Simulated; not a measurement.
Species: Mt99+. Configuration: [Ne] (the NIST ground configuration). Method: Dirac Kohn-Sham, BLYP, spin-unpolarised, spherical densities, point nucleus; computed with a radial shooting solver on a logarithmic mesh with Libxc functionals.

Normalised radial functions P(r) = r R(r) (large component), r in bohr:

```
   r/bohr * 1s1/2, o 3s1/2, + 3p1/2 (the largest magnitude, 7.67, reaches the edge; | marks zero, & curves that meet)
0.0008699                             |+ o           *
 0.001071                             |+  o           *
 0.001319                             |+  o             *
 0.001624                             | + o               *
 0.002015                             | +  o               *
 0.002481                             | +  o                 *
 0.003055                             |  + o                   *
 0.003761                             |  + o                    *
  0.00463                             |   +o                     *
 0.005747                             |   &                      *
 0.007075                             |  o +                     *
 0.008711                             | o   +                  *
  0.01073                             o      +               *
  0.01331                           o |      +            *
  0.01639                         o   |       +       *
  0.02018                       o     |      +    *
  0.02484                      o      |     + *
  0.03059                      o      |   +*
  0.03796                        o    |+ *
  0.04674                          +o |*
  0.05755                      +      *  o
  0.07085                   +         *       o
  0.08794                 +           *           o
   0.1083                  +          *           o
   0.1333                     +       *         o
   0.1641                        +    *     o
   0.2021                           + *  o
   0.2508                            +*o
   0.3088                             &
```

1s1/2: eigenvalue -190901 eV, 0 radial nodes, <r> = 0.0102 bohr, 90 % of the charge inside 0.0195 bohr. 3s1/2 (empty): eigenvalue -19155.4 eV, 2 radial nodes at r = 0.0109, 0.0502 bohr, <r> = 0.105 bohr, 90 % of the charge inside 0.155 bohr. 3p1/2 (empty): eigenvalue -18834.5 eV, 1 radial node at r = 0.0408 bohr, <r> = 0.0963 bohr, 90 % of the charge inside 0.147 bohr.

Run time: the calculation behind this took 0.04 s of wall time on one thread (processor not recorded).
